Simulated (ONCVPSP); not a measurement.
**What one change does to a pseudopotential (Lr, ONCV)**

```
Element                 : lawrencium (Lr)
Generator               : ONCVPSP 4.0.1
Type                    : optimised norm-conserving Vanderbilt (ONCV)
Functional              : PBEsol
Relativity              : scalar-relativistic
Frozen core             : [Xe] 4f14 5d10
Valence charge          : 25
Reference configuration : 5f14 6s2 6p6 7s1 (charge +2)
Partial waves           : 6s+7s: rc 1.80 bohr, ncon 4, nbas 8, qcut 5.3 1/bohr, 2 projectors; 6p: rc 2.40 bohr, ncon 4, nbas 7, qcut 6.6 1/bohr, 2 projectors, debl 0.8 Ha; d scattering state at 0.31 Ha: rc 2.45 bohr, ncon 5, nbas 9, qcut 3.7 1/bohr, 2 projectors, debl 1.1 Ha; 5f: rc 1.05 bohr, ncon 3, nbas 8, qcut 13.3 1/bohr, 2 projectors, debl 1.1 Ha
Local potential         : polynomial inside 0.80 bohr (lpopt 5, dvloc0 3 Ha)
Core correction         : Teter function, fcfact 4, rcfact 1.1
```

In the p channel the program set the typed energies aside and used -1.701, 0.050 Ha. In the d channel the program set the typed energies aside and used 0.050, 1.150 Ha.

Change: s: qcut 4.5; p: qcut 5.6; d: qcut 3.1; f: qcut 11.3.

Cutoffs: the cutoffs (Ha) at which the residual kinetic energy of the hardest occupied pseudo-wave falls to 1 and 0.1 mHa per electron; they do not see the model core or the augmentation charge, which bear on the density cutoff. Errors are all-electron minus pseudo energies relative to the spin-unpolarised reference configuration.

Task: What does the change do?

Result: The potential gets harder (79 Ha and 90 Ha → 167 Ha and 345 Ha); the bound ghosts move from d, p, s to p, s; the lowest positive-energy flag moves from s at 130.0 eV to d at 33.7 eV; the number of tests with a reliable result goes from 3 to 4; the errors of the 3 common tests hardly move.

| quantity | base | changed |
| --- | --- | --- |
| cutoff, loose | 79 Ha | 167 Ha |
| cutoff, tight | 90 Ha | 345 Ha |
| loose cutoff by channel | s 13 Ha, p 7.3 Ha, f 79 Ha | s 27 Ha, p 7.5 Ha, f 167 Ha |
| bound ghosts | s, p, d | s, p |
| GHOST(+) flags under 300 eV | s at 130.0 eV | d at 33.7 eV, s at 118.2 eV |
| tests with a reliable result | 3 of 4 | 4 of 4 |
| error for 5f14 6s2 6p6 7s2 7p1, meV [ΔE -18.70 eV] | +12 | +12 |
| error for 5f14 6s2 6p6 7s2, meV [ΔE -14.84 eV] | +9.0 | +8.8 |
| error for 5f14 6s2 6p6 7s0, meV [ΔE 21.79 eV] | -13 | -14 |
| s: phases at 1.83 bohr within 0.05 rad from the reference energy up to (Ha; the scan ends near 5) | 4.1 | 3.3 |
| p: phases at 2.43 bohr within 0.05 rad from the reference energy up to (Ha; the scan ends near 5) | 4.4 | 4.1 |
| d: phases at 2.49 bohr within 0.05 rad from the reference energy up to (Ha; the scan ends near 5) | to the end of the scan | to the end of the scan |
| f: phases at 1.07 bohr within 0.05 rad from the reference energy up to (Ha; the scan ends near 5) | to the end of the scan | to the end of the scan |
| rms error of d²Exc/dni dnj with the model core, mHa | 2.62 | 2.69 |

 A true bound ghost makes a file unfit for plane-wave use even where its test errors are small: the radial tests pick states by their node count and pass the ghost by.

Cost: of two timed runs behind this, the shorter took 6.1 s of wall time and the longer 6.5 s, on one thread (processor not recorded).
